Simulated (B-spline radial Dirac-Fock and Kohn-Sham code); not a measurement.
**Atomic SCF run for Fm⁵⁺**

ΔSCF core binding energies without Breit or QED terms, calculated with an atomic code on a B-spline grid. Keys: rel is the Hamiltonian (dirac, or spin-free x2c and nr, where L3 and M5 stand for the whole 2p and 3d shells), method is hf or an exchange,correlation pair (spin-unpolarised, also for the hole states), nuc the nuclear model, radius_factor scales its radius, rmax is the box in bohr, h the logarithmic mesh step, order the B-spline order, points the quadrature points per cell, c_factor scales the speed of light, and damp, ndamp, maxit and tol steer the iteration. The run stops when the commutator error falls below 10·tol·max(1, Z/10), or the numerical noise floor, and the energy has settled to about 1e-8 Ha; the virial ratio is −V/T.

Input (task.json):

```json
{"items": [{"Z": 100, "q": 5, "cfg": [[1, 0, 2], [2, 0, 2], [2, 1, 6], [3, 0, 2], [3, 1, 6], [3, 2, 10], [4, 0, 2], [4, 1, 6], [4, 2, 10], [4, 3, 14], [5, 0, 2], [5, 1, 6], [5, 2, 10], [5, 3, 9], [6, 0, 2], [6, 1, 6]], "A": 257, "rrms": 5.8852, "do": "settings", "holes": ["K", "L3", "M5"],
  "settings": [{"rel": "dirac", "method": "hf", "nuc": "fermi", "radius_factor": 1.0, "rmax": 45.0, "h": 0.3, "order": 8, "points": 10, "c_factor": 1.0, "maxit": 60, "damp": 0.5, "ndamp": 3, "tol": 1e-08}]}]}
```

Command: `python xray2_run.py task.json out`

Ground-state iterations:

```
iter   energy (Ha)        error
   1   -34828.64014156  5.03e+00
   2   -34849.56454709  8.71e-01
   3   -34857.94493990  2.54e-01
   4   -34858.56588633  8.85e-02
   5   -34858.63071655  2.34e-02
   6   -34858.63854417  8.75e-03
   7   -34858.63953107  1.29e-03
   8   -34858.63955826  3.67e-04
   9   -34858.63955988  1.31e-05
  10   -34858.63955989  1.79e-06
  11   -34858.63955989  3.32e-08
```

The ground state converged in 11 iterations, with total energy -34858.63956 Ha, virial ratio 1.77755 and highest orbital energy -77.44 eV. ΔSCF binding energies: K (1s) 142987.5 eV, L3 (2p3/2) 21021.8 eV, M5 (3d5/2) 4581.1 eV.
